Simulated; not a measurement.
Results of a calculation; reference values are marked as such.
Species: the actinium ion Ac2+. Configuration: [Rn] 7s1 (the NIST ground configuration).

Code: a radial shooting solver on a logarithmic mesh with Libxc functionals. Model: scalar-relativistic Kohn-Sham, LDA (Slater exchange, VWN5 correlation), spin-unpolarised, spherical densities, finite nucleus; Fermi nuclear charge, rms radius 5.6697 fm; hard spherical wall at 20 bohr.

Energy parts (hartree):
part                       energy
total                 -25677.8538
kinetic                29765.8094
electron-nucleus      -64600.5517
Hartree                 9588.2197
exchange-correlation    -431.3312

Orbitals (lengths in bohr, moments of r in powers of bohr; r(max) is where P^2 peaks; r(90%) holds 90 % of the orbital's charge):
orbital	occ.	eigenvalue (hartree)	r(max)	r(90%)	<r^4>
1s	2	-3929.375	0.008625	0.0265	2.339e-07
2s	2	-725.9702	0.05084	0.0940	0.00003254
2p	6	-610.3760	0.04304	0.0910	0.00002866
3s	2	-181.4288	0.1437	0.228	0.001152
3p	6	-149.0400	0.1455	0.238	0.001341
3d	10	-119.3504	0.1187	0.223	0.001032
4s	2	-45.44016	0.3205	0.484	0.02381
4p	6	-34.83805	0.3410	0.524	0.03263
4d	10	-23.64404	0.3447	0.559	0.04167
4f	14	-11.59205	0.3016	0.590	0.05186
5s	2	-10.17372	0.6736	1.01	0.4570
5p	6	-6.96079	0.7482	1.15	0.7586
5d	10	-3.47115	0.8572	1.40	1.685
6s	2	-2.01520	1.458	2.26	11.40
6p	6	-1.25090	1.738	2.79	26.31
7s	1	-0.54967	3.384	5.18	313.9
6d	0	-0.53473	2.465	4.29	142.6
7p	0	-0.38205	4.240	6.44	748.2

The highest occupied level is 7s at -14.957 eV. The electron density at the nucleus is 5.286e+06 e/bohr^3 (large components only). The density falls to 0.001 e/bohr^3 at r = 4.52 bohr. The pressure on the wall is 1.36e-11 GPa. Summed over all electrons, <r^2> = 67.63 bohr^2, which gives a Langevin (diamagnetic) susceptibility term of -53.6 x 10^-6 cm^3/mol.

The calculation behind this took 0.15 s on one thread (processor not recorded).
